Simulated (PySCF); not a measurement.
C₈H₆O₂.
Geometry (PBE0-D3(BJ)/def2-SVP, Å), atoms numbered from 1 in this order:
```xyz
16
C8H6O2 angstrom
C      2.641   -0.228   -0.271
C      2.274   -0.072    1.033
O      0.932    0.023    1.134
C      0.412   -0.071   -0.113
C     -1.024    0.007   -0.243
C     -1.795   -0.073   -1.453
C     -3.096    0.049   -1.076
O     -3.190    0.198    0.260
C     -1.941    0.173    0.762
C      1.427   -0.227   -1.022
H      3.655   -0.331   -0.651
H      2.831   -0.012    1.964
H     -1.420   -0.206   -2.465
H     -4.033    0.050   -1.628
H     -1.840    0.282    1.838
H      1.315   -0.330   -2.098
```

All values: CAM-B3LYP/def2-SVPD (PySCF, non-relativistic), on one gas-phase PBE0-D3(BJ)/def2-SVP geometry that isn't relaxed in the solvent. The solvent is an IEF-PCM continuum (van der Waals radii × 1.2), and excitations are vertical TDDFT with non-equilibrium linear response and a frozen core. Only the electrostatic response of the medium enters.

| run | E − E(gas) (kJ/mol) | HOMO (eV) | HOMO–LUMO gap (eV) | dipole (D) | lowest singlet (eV) | static polarisability (au) |
| --- | --- | --- | --- | --- | --- | --- |
| gas | 0.00 | -7.20 | 7.67 | 1.10 | 5.08 | 97.8 |
| P | -16.54 | -7.22 | 7.66 | 1.50 | 4.95 | 128.2 |
| Q | -15.85 | -7.22 | 7.67 | 1.48 | 4.95 | 126.8 |

Q: The runs were made in dichloromethane and tetrahydrofuran. Which run belongs to which solvent?

A: P = dichloromethane, Q = tetrahydrofuran. The dielectric constants are 7.426 (tetrahydrofuran), 8.93 (dichloromethane), and the energy falls further as ε rises. The optical constants n² used for the excitations are 1.97, 2.03 in the same order. In this model the ground state sees the solvent through ε alone.

Q: How constant is the ratio of the lowering to (ε − 1)/(2ε + 1)?

A: 
```
        solvent  (ε − 1)/(2ε + 1)  E − E(gas) (kJ/mol)  ratio (kJ/mol)  polarisation term (kJ/mol)
tetrahydrofuran             0.405               -15.85           -39.1                      -17.56
dichloromethane             0.420               -16.54           -39.3                      -18.41
```

The ratio changes by +0.6 % in size from tetrahydrofuran to dichloromethane. The polarisation term is half the interaction of the solute with the induced surface charges.

Run times: 3 timed runs behind this (TDDFT CAM-B3LYP/def2-SVPD; inputs of 16 atoms) needed 83 s to 2.5 min of wall time each, on one thread (processor not recorded).
